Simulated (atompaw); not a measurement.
# hafnium (Hf): PAW (atompaw) pseudisation with PBE, scalar-relativistic reference atom.

atompaw 4.2.0.5 was run on this input:

```
Hf 72
GGA-PBE scalarrelativistic loggrid 2001 logderivrange -7 5 301
6 6 5 4 0 0
6 0 1.75
6 1 0.25
5 2 2
0 0 0
c
c
c
c
v
v
c
c
c
v
v
c
c
v
c
2
2.25 1.95 1.90 1.50
n
n
y
3.05
n
custom rrkj vanderbiltortho besselshape
3 1 troulliermartins
1.55
1.65
2.10
2.25
2.25
2.25
PWSCFOUT
UPFDX 0.0125d0 UPFXMIN -7.d0 UPFZMESH 72.d0
END
```

Command:

```bash
atompaw < Hf.input > Hf.log
```

The program printed (summary file):

```
[... start of the log left out ...]
   Valence                  :     -695.60013721633470

 PAW parameters:
       lmax =            2
         rc =    2.2558351844578839
        irc =         1478
   rc_shape =    1.9546855481360261
    rc_vloc =    1.9020565865157124
    rc_core =    1.5082323422078248
   Vloc: Norm-conserving Troullier-Martins with l= 3;e=   1.0000E+00
   Projector type: RRKJ pseudization + Vanderbilt ortho.
   Bessel compensation charge shape zeroed at   1.9547E+00

 Number of basis functions     6
 No.   n  nodes  l      Energy         Cp coeff         Occ
  1    5    4    0   -0.4953544E+01 -0.7020445E+00  0.2000000E+01
  2    6    5    0   -0.3930479E+00 -0.4644179E+01  0.1750000E+01
  3    5    3    1   -0.2642561E+01 -0.8472398E+00  0.6000000E+01
  4    6    4    1   -0.1160570E+00 -0.1044274E+01  0.2500000E+00
  5    5    2    2   -0.2205244E+00 -0.2153668E+01  0.2000000E+01
  6  999    3    2    0.3050000E+01  0.6105718E-01  0.0000000E+00

 Eigenvalues of overlap operator (in the basis of projectors):
    1       -1.05165826E+01
    2       -2.59663618E+00
    3        1.62596773E-01
    4        6.70035196E+00
    5        2.70907481E+01
    6        4.01836679E+01

The overlap operator has at least one negative eigenvalue!
It might be not positive definite...
Program is stopping.
This probably means that your projectors are too similar
or that your PAW basis is incomplete.
Advice: try to change your input parameters (f.i. : reference energies).
```

The run stopped because the overlap operator built from these waves and projectors is not positive definite.

The run took about 12 s on one core of a shared server CPU.
